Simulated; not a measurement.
Values are calculated unless marked as measured or tabulated.
Species: Bk88+. Configuration: [He] 2s2 2p5.

Level of theory: scalar-relativistic Kohn-Sham, PBE, spin-polarised, spherical densities, finite nucleus; open shells are filled with parallel spins first (spin-orbit coupling, left out, can overturn this in heavy ions); Fermi nuclear charge, rms radius 5.82 fm (estimated from 0.836 A^(1/3) + 0.57 fm) (a radial shooting solver on a logarithmic mesh with Libxc functionals).

Energy parts (hartree):
| part | energy |
|---|---|
| total | -19393.4571 |
| kinetic | 25154.8874 |
| electron-nucleus | -45324.7337 |
| Hartree | 956.3885 |
| exchange-correlation | -179.9993 |

Orbitals (lengths in bohr, moments of r in powers of bohr):
[
 {"orbital": "1s up", "occ.": "1", "eigenvalue (hartree)": "-5223.501", "<r^4>": "1.461e-07", "<1/r>": "135.4"},
 {"orbital": "1s down", "occ.": "1", "eigenvalue (hartree)": "-5222.752", "<r^4>": "1.460e-07", "<1/r>": "135.4"},
 {"orbital": "2s up", "occ.": "1", "eigenvalue (hartree)": "-1270.699", "<r^4>": "0.00001809", "<1/r>": "32.51"},
 {"orbital": "2s down", "occ.": "1", "eigenvalue (hartree)": "-1269.440", "<r^4>": "0.00001812", "<1/r>": "32.50"},
 {"orbital": "2p up", "occ.": "3", "eigenvalue (hartree)": "-1101.014", "<r^4>": "0.00001680", "<1/r>": "26.35"},
 {"orbital": "2p down", "occ.": "2", "eigenvalue (hartree)": "-1099.607", "<r^4>": "0.00001684", "<1/r>": "26.34"},
 {"orbital": "3s up", "occ.": "0", "eigenvalue (hartree)": "-525.5671", "<r^4>": "0.0004778", "<1/r>": "13.02"},
 {"orbital": "3s down", "occ.": "0", "eigenvalue (hartree)": "-525.1963", "<r^4>": "0.0004787", "<1/r>": "13.01"},
 {"orbital": "3p up", "occ.": "0", "eigenvalue (hartree)": "-476.3852", "<r^4>": "0.0005334", "<1/r>": "11.27"},
 {"orbital": "3p down", "occ.": "0", "eigenvalue (hartree)": "-475.9949", "<r^4>": "0.0005347", "<1/r>": "11.26"},
 {"orbital": "3d up", "occ.": "0", "eigenvalue (hartree)": "-447.9689", "<r^4>": "0.0003522", "<1/r>": "10.41"},
 {"orbital": "3d down", "occ.": "0", "eigenvalue (hartree)": "-447.5192", "<r^4>": "0.0003534", "<1/r>": "10.40"}
]

The highest occupied level is 2p down at -29922 eV. Summed over all electrons, <r^2> = 0.02149 bohr^2, which gives a Langevin (diamagnetic) susceptibility term of -0.017 x 10^-6 cm^3/mol. The density falls to 0.001 e/bohr^3 at r = 0.24 bohr. For comparison, the ionisation energy in NIST's Atomic Spectra Database is 28800 eV (theoretical). In exact Kohn-Sham theory the highest level is minus the ionisation energy, but local and semilocal functionals leave it too shallow, through self-interaction and a potential that decays too fast; potentials with the right tail come closer. The spin density at the nucleus is -517 e/bohr^3 (1s -1199, 2s 682). The electron density at the nucleus is 1.016e+07 e/bohr^3 (large components only). Spin moment in Bohr magnetons: 1.

Time and hardware: the run behind this took 0.09 s of wall time on one thread (processor not recorded).
